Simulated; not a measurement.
Reactions of `[F][Cd][SH]`.

Isolated molecules relaxed with PBE0-D4/def2-TZVP; ΔE leaves out vibrations. CBS: MP2 limit from def2 TZ/QZ plus the TZ coupled-cluster correction, frozen cores. This one scheme is used for every species. Functionals use def2-TZVPP. Elements past krypton have def2 core potentials. For Cd outer-core shells are correlated without core-valence functions, which leaves a few kJ/mol of doubt a bond. One conformer a species, not always the lowest.

| reaction | HF/CBS(def2) (kJ/mol) | PBE-D4 (kJ/mol) | PBE0-D4 (kJ/mol) | r2SCAN-D4 (kJ/mol) | CCSD(T)/CBS(def2) (kJ/mol) |
| --- | --- | --- | --- | --- | --- |
| `[F][Cd][SH]` + HCl → `[SH][Cd][Cl]` + H–F | -91 | -75 | -87 | -78 | -87 |
| `[F][Cd][SH]` + NH₃ → `[NH2][Cd][SH]` + H–F | 75 | 49 | 48 | 55 | 46 |
| `[F][Cd][SH]` + CH₃SH → `C[S][Cd][F]` + H₂S | 18 | 9 | 11 | 10 | 11 |
| `[F][Cd][SH]` + NH₃ → `[NH2][Cd][F]` + H₂S | 117 | 97 | 105 | 101 | 102 |
| `[F][Cd][SH]` + `CNC` → `C[N](C)[Cd][SH]` + H–F | 98 | 60 | 61 | 66 | 58 |
| `[F][Cd][SH]` + HCl → `[F][Cd][Cl]` + H₂S | -43 | -16 | -20 | -21 | -22 |
| `[F][Cd][SH]` + H₂O → `[OH][Cd][SH]` + H–F | 50 | 33 | 34 | 36 | 31 |
| `[F][Cd][SH]` + H₂S → `[SH][Cd][SH]` + H–F | -43 | -51 | -59 | -49 | -58 |
| `[F][Cd][SH]` + `O[SiH3]` → `[F][Cd][O][SiH3]` + H₂S | 70 | 76 | 79 | 73 | 73 |
| `[F][Cd][SH]` + H–F → `[F][Cd][F]` + H₂S | 53 | 65 | 72 | 62 | 70 |

Largest T1 diagnostic: 0.018, for `[F][Cd][F]`.

Wall-clock times of runs on species here (2 to 12 atoms): PBE-D4/def2-TZVPP single point (19 runs), 0.2 to 3.1 s each on 2 to 4 threads, plus one NVIDIA H100 GPU for one of the runs; PBE0-D4/def2-TZVP vibrational analysis (18 runs), 0.8 to 67 s each on 2 to 4 threads. They ran on various AMD EPYC, Arm Neoverse and Intel Xeon processors (where recorded). Some hosts and some GPUs were shared with other jobs. The program was a development build.
